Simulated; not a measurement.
Basis sets compared for Sn(SH)Me3 (C₃H₁₀SSn). Charge 0, multiplicity 1. Geometry PBE-D4/def2-SVP. The program on 2 threads of AMD EPYC 7R13 on a shared host; times are rough, and most runs start from earlier orbitals.

```xyz
15

Sn    0.0733   -0.2364   -0.0619
S     1.2636   -2.3794   -0.3307
H     2.2979   -1.9959    0.4698
C    -0.4770    0.0111    2.0256
H    -1.1121    0.9116    2.1425
H     0.4303    0.1262    2.6489
H    -1.0372   -0.8805    2.3659
C    -1.6727   -0.4424   -1.3300
H    -2.2466    0.5053   -1.3335
H    -2.3206   -1.2557   -0.9514
H    -1.3604   -0.6796   -2.3647
C     1.3724    1.3711   -0.7326
H     1.7179    1.1603   -1.7624
H     2.2523    1.4534   -0.0661
H     0.8191    2.3310   -0.7194
```

In the def2 sets Sn takes a core potential; there is no spin–orbit coupling.

Binding counts from free atoms (Sn triplet, S triplet, H doublet, C triplet) in the same basis, without a counterpoise term.

```
           level  functions  energy (Eh)  HOMO (eV)  LUMO (eV)  binding per atom (eV)  wall time
 PBE-D4/def2-SVP        136    -732.2913      -5.35      -0.55                   3.64        2 s
PBE0-D4/def2-SVP        136    -732.3653      -6.62       0.37                   3.61      3.2 s
```

Question: Estimate the rows for PBE-D4/def2-TZVP, PBE0-D4/def2-TZVP.

Answer: 
```csv
level,functions,energy (Eh),HOMO (eV),LUMO (eV),binding per atom (eV),wall time
PBE-D4/def2-TZVP,240,-732.5788,-5.59,-0.90,3.64,3.6 s
PBE0-D4/def2-TZVP,240,-732.6452,-6.80,0.01,3.60,6.5 s
```
